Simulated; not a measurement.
Reactions of `[SiH3]I`.

Gas-phase electronic energies from the program, PBE0-D4/def2-TZVP geometries. CBS: MP2 limit from def2 TZ/QZ plus the TZ coupled-cluster correction, frozen cores. This one scheme is used for every species. Double bonds are as drawn, so ΔE can hold a change between cis and trans. Elements past krypton have def2 core potentials. For Ge, I, Mg, Sb, Te outer-core shells are correlated without core-valence functions, which leaves a few kJ/mol of doubt a bond. Scalar relativity is left out up to krypton. One conformer a species, not always the lowest.

| reaction | CCSD(T)/CBS(def2) (kJ/mol) |
| --- | --- |
| `[SiH3]I` + `[CH3][SbH][SiH3]` → `[SiH3][SbH][SiH3]` + `CI` | 62 |
| `[SiH3]I` + `NC1=C[Te]1` → `N[SiH2]I` + `C1=C[Te]1` | ? |
| `[SiH3]I` + H₂Te → `[SiH3][TeH]` + HI | 25 |
| `[SiH3]I` + `FBO[SiH3]` → `FBO[SiH2][SiH3]` + HI | 89 |
| `[SiH3]I` + `[OH][GeH]([F])[SH]` → `[OH][GeH]([F])[S][SiH3]` + HI | ? |
| `[SiH3]I` + `[OH][Mg][F]` → `[F][Mg][O][SiH3]` + HI | -36 |
| `[SiH3]I` + `CBNC` → `CNB(C)[SiH3]` + HI | 104 |
| `[SiH3]I` + `N/C=C/C=O` → `N/C=C\[SiH2]I` + `C=O` | 6 |
| `[SiH3]I` + `FC[CH](Cl)[GeH3]` → `FC[SiH2]I` + `Cl[CH2][GeH3]` | ? |
| `[SiH3]I` + `C=CNC` → `C=CN(C)[SiH3]` + HI | 29 |

Problem. Fill in the missing values. (An estimate is asked.)

Solution. Computed: `[SiH3]I` + `NC1=C[Te]1` → `N[SiH2]I` + `C1=C[Te]1`: -99.4 kJ/mol; `[SiH3]I` + `[OH][GeH]([F])[SH]` → `[OH][GeH]([F])[S][SiH3]` + HI: +22.5 kJ/mol; `[SiH3]I` + `FC[CH](Cl)[GeH3]` → `FC[SiH2]I` + `Cl[CH2][GeH3]`: -4.0 kJ/mol.

Largest T1 diagnostic: 0.016, for `N/C=C/C=O`.

Wall-clock times of runs on species here (2 to 15 atoms): PBE0-D4/def2-TZVP relaxation (26 runs), 1.4 to 79 s each on 2 to 4 threads, plus one NVIDIA H100 GPU for one of the runs; PBE0-D4/def2-TZVP vibrational analysis (21 runs), 1.5 s to 4.3 min each on 2 to 4 threads. They ran on various AMD EPYC, Arm Neoverse and Intel Xeon processors (where recorded). Some hosts and some GPUs were shared, so the times are rough. The program was a development build.
